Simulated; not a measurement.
`[CH3][Ga]([SiH3])[SH]` + H₂ → `[SiH3][GaH][SH]` + CH₄  (hydrogenolysis of a Ga–C bond)

Computed with an electronic-structure code on PBE0-D4/def2-TZVP structures; ΔE is electronic, products minus reactants. CCSD(T)/CBS is the MP2 limit (def2-TZVPP, def2-QZVPP) plus CCSD(T) − MP2 in def2-TZVPP, frozen cores. This one scheme is used for every species. DFT in def2-TZVPP. For Ga outer-core shells are correlated without core-valence functions, which leaves a few kJ/mol of doubt a bond. Scalar relativity is left out up to krypton. Each species was taken in one conformer, which may not be the lowest.

`[CH3][Ga]([SiH3])[SH]`:

```xyz
11

C     1.744   -0.696    0.257
Ga    0.113    0.386    0.065
Si   -2.117   -0.388   -0.412
S     0.289    2.583    0.277
H     2.073   -1.030   -0.731
H     1.548   -1.587    0.857
H     2.553   -0.127    0.716
H    -3.092    0.733   -0.493
H    -2.577   -1.330    0.648
H    -2.144   -1.127   -1.706
H     1.610    2.583    0.522
```

H₂:

Cartesian coordinates in Å:
```
H -0.226 -0.258 -0.147
H 0.226 0.258 0.147
```

`[SiH3][GaH][SH]`:

```xyz
8

Si    1.085   -0.498    0.563
Ga   -1.222    0.016    0.122
S    -1.706    1.301   -1.603
H     1.975    0.159   -0.432
H     1.313   -1.968    0.499
H     1.474   -0.032    1.923
H    -2.486   -0.451    0.918
H    -0.432    1.474   -1.992
```

CH₄:

```xyz
5

C     0.000    0.000    0.000
H     0.997    0.369    0.238
H    -0.654    0.841   -0.230
H    -0.398   -0.547    0.854
H     0.055   -0.664   -0.862
```

| level | ΔE (kcal/mol) |
| --- | --- |
| PBE0-D4 | -8.3 |
| ωB97X-V | -8.7 |
| PBE | -8.7 |
| PBE0 | -9.4 |
| HF/def2-TZVPP | -13.9 |
| SCS-MP2/def2-TZVPP | -7.4 |
| CCSD/def2-TZVPP | -8.6 |
| MP2/def2-QZVPP | -5.6 |

Problem. What does CCSD(T)/CBS give? (Estimate.)

Solution. The calculation gave: -7.0 kcal/mol. The listed levels differ from it by -1.3, -1.7, -1.7, -2.4, -6.9, -0.4, -1.6, 1.4 kcal/mol.

Largest T1 diagnostic among the species: 0.014.

In def2-TZVPP, CCSD(T) changes the Hartree–Fock value by +6.4 kcal/mol (the triples alone add +1.1 kcal/mol) and MP2 changes it by +8.0 kcal/mol. The D4 term adds +1.9 kcal/mol with B3LYP and +1.1 kcal/mol with PBE0; it sums over pairs of atoms, weighted by their polarisabilities, and B3LYP, whose exchange is more repulsive, gets the larger term.

B3LYP here is the variant with VWN-RPA as its local correlation; programs differ in this.

CCSD(T)/CBS has its own doubt, a few kJ/mol and more with outer-core shells, so smaller differences from it don't rank the levels.

Wall times of runs on species here (2 to 11 atoms): PBE0-D4/def2-TZVP vibrational analysis (3 runs), 0.15 s to 2.4 min each on 2 threads; PBE0-D4/def2-TZVPP single point (4 runs), 0.05 to 4 s each on 2 to 4 threads; CCSD(T)/def2-QZVPP single point (2 runs), 0.15 to 4.8 s each on 2 threads; MP2/def2-QZVPP single point (2 runs), 20 to 25 s each on 2 to 4 threads; PBE0-D4/def2-TZVP relaxation (4 runs), 0.15 to 70 s each on 2 to 4 threads; CCSD(T)/def2-TZVPP single point (4 runs), 0.1 s to 2.3 min each on 2 to 4 threads. They ran on Arm Neoverse V2 or Intel Xeon Platinum 8259CL (where recorded). Some hosts were shared with other jobs. The program was a development build.
